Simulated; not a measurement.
Lv, configuration [Rn] 5f13 6d10 7s2 7p5 (a chosen configuration; the ground configuration is not known).

All-electron calculation, scalar-relativistic Kohn-Sham, BLYP, spin-unpolarised, spherical densities, point nucleus. Program: a radial shooting solver on a logarithmic mesh with Libxc functionals.

Energy parts (eV):
total: -1412390.95
kinetic: 1997287.50
electron-nucleus: -3881281.78
Hartree: 491629.16
exchange-correlation: -20025.83

Orbitals (lengths in bohr, moments of r in powers of bohr; r(max) is where P^2 peaks; r(90%) holds 90 % of the orbital's charge):
\begin{tabular}{lrrrrr}
orbital & occ. & eigenvalue (eV) & r(90%) & r(max) & <r> \\ \hline
1s & 2 & -214676.0 & 0.0174 & 0.004630 & 0.008997 \\
2s & 2 & -44588.71 & 0.0605 & 0.03145 & 0.03798 \\
2p & 6 & -32119.93 & 0.0654 & 0.03033 & 0.03967 \\
3s & 2 & -12061.82 & 0.148 & 0.09219 & 0.10000 \\
3p & 6 & -8763.258 & 0.168 & 0.1030 & 0.1118 \\
3d & 10 & -6998.768 & 0.160 & 0.08574 & 0.1037 \\
4s & 2 & -3527.421 & 0.305 & 0.2051 & 0.2135 \\
4p & 6 & -2466.336 & 0.352 & 0.2348 & 0.2447 \\
4d & 10 & -1796.323 & 0.372 & 0.2379 & 0.2531 \\
4f & 14 & -1193.575 & 0.363 & 0.1998 & 0.2392 \\
5s & 2 & -966.8413 & 0.588 & 0.4071 & 0.4184 \\
5p & 6 & -610.8370 & 0.695 & 0.4747 & 0.4920 \\
5d & 10 & -362.4975 & 0.791 & 0.5205 & 0.5512 \\
6s & 2 & -203.8014 & 1.16 & 0.7904 & 0.8284 \\
5f & 13 & -137.4428 & 0.943 & 0.5636 & 0.6339 \\
6p & 6 & -101.2217 & 1.46 & 0.9654 & 1.036 \\
6d & 10 & -30.8489 & 1.98 & 1.191 & 1.360 \\
7s & 2 & -24.3904 & 2.68 & 1.683 & 1.878 \\
7p & 5 & -5.9719 & 4.31 & 2.391 & 2.889 \\
\end{tabular}

The highest occupied level is 7p at -5.972 eV. The density falls to 0.001 e/bohr^3 at r = 4.90 bohr. Summed over all electrons, <r^2> = 99.28 bohr^2, which gives a Langevin (diamagnetic) susceptibility term of -78.6 x 10^-6 cm^3/mol.

Run time: the run behind this took 0.23 s of wall time on one thread (processor not recorded).
